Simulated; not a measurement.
Reaction (formal exchange of groups at the Si–C bond): `O[SiH2]CCl` + `FB(F)Br` → `O[SiH2]B(F)Br` + `FCCl`

Computed with an electronic-structure code on PBE0-D4/def2-TZVP structures; ΔE is electronic, products minus reactants. CCSD(T)/CBS is the MP2 limit (def2-TZVPP, def2-QZVPP) plus CCSD(T) − MP2 in def2-TZVPP, frozen cores. This one scheme is used for every species. DFT in def2-TZVPP. B3LYP here is the variant with VWN-RPA as its local correlation; programs differ in this. HSE06 is defined as in plane-wave codes. For Br outer-core shells are correlated without core-valence functions, which leaves a few kJ/mol of doubt a bond. Scalar relativity is left out up to krypton. Each species was taken in one conformer, which may not be the lowest.

```tsv
level	ΔE (kJ/mol)	difference from CCSD(T)/CBS
LDA (SPW92)	227.9	-15.2
PBE-D4	219.5	-23.6
revPBE-D4	219.7	-23.4
BLYP-D4	225.2	-17.9
r2SCAN-D4	236.6	-6.5
B97M-V	241.5	-1.6
PBE0-D4	230.7	-12.4
r2SCANh-D4	239.5	-3.6
r2SCAN0-D4	243.4	0.3
HSE06-D4	230.5	-12.6
BHLYP-D4	244.2	1.1
CAM-B3LYP-D4	239.5	-3.6
ωB97X-V	233.6	-9.5
ωB97M-V	243.3	0.2
B2PLYP	241.3	-1.8
PBE-QIDH	244.8	1.7
PBE	218.6	-24.5
revPBE	215.1	-28.0
BLYP	222.8	-20.3
r2SCAN	236.5	-6.6
PBE0	230.1	-13.0
B3LYP	232.6	-10.5
r2SCANh	239.4	-3.7
r2SCAN0	243.3	0.2
HSE06	230.1	-13.0
CAM-B3LYP	239.1	-4.0
LC-ωPBE	236.9	-6.2
RPA@PBE/def2-TZVPP	233.6	-9.5
MP2/def2-SVP	260.7	17.6
CCSD/def2-SVP	249.1	6.0
CCSD(T)/def2-SVP	247.2	4.1
HF/def2-TZVPP	249.0	5.9
MP2/def2-TZVPP	255.2	12.1
CCSD/def2-TZVPP	245.5	2.4
CCSD(T)/def2-TZVPP	243.2	0.1
HF/def2-QZVPP	250.1	7.0
MP2/def2-QZVPP	255.5	12.4
SCS-MP2/def2-QZVPP	249.9	6.8
HF/CBS(def2)	250.3	7.2
CCSD/CBS(def2)	245.3	2.2
CCSD(T)/CBS	243.1	0
```

Largest T1 diagnostic among the species: 0.012.

From r2SCAN to r2SCAN0 (25 % exact exchange), in def2-TZVPP and without D4, ΔE moves by +6.8 kJ/mol. Leaving LDA and LC-ωPBE aside and taking each functional with its dispersion term where it has one, the values spread over 25.2 kJ/mol, from PBE-D4 to PBE-QIDH. LDA lies +9.3 kJ/mol from PBE without D4. At CCSD(T), def2-SVP lies +4.1 kJ/mol from the extrapolated value and def2-TZVPP +0.1 kJ/mol.

CCSD(T)/CBS has its own doubt, a few kJ/mol and more with outer-core shells, so smaller differences from it don't rank the levels.

Wall-clock times of runs on species here (4 to 9 atoms): revPBE-D4/def2-TZVPP single point (4 runs), 0.55 to 2.8 s each; CCSD(T)/def2-SVP single point (4 runs), 0.35 to 6.5 s each; B3LYP-D4/def2-TZVPP single point (4 runs), 0.8 to 6.5 s each; r2SCAN0-D4/def2-TZVPP single point (4 runs), 1.2 to 7 s each; MP2/def2-QZVPP single point (3 runs), 7.5 to 24 s each; PBE0-D4/def2-TZVP vibrational analysis (4 runs), 9.5 s to 2.3 min each. They ran on 2 to 4 threads of various Arm Neoverse processors (where recorded). Some hosts were shared with other jobs. The program was a development build.
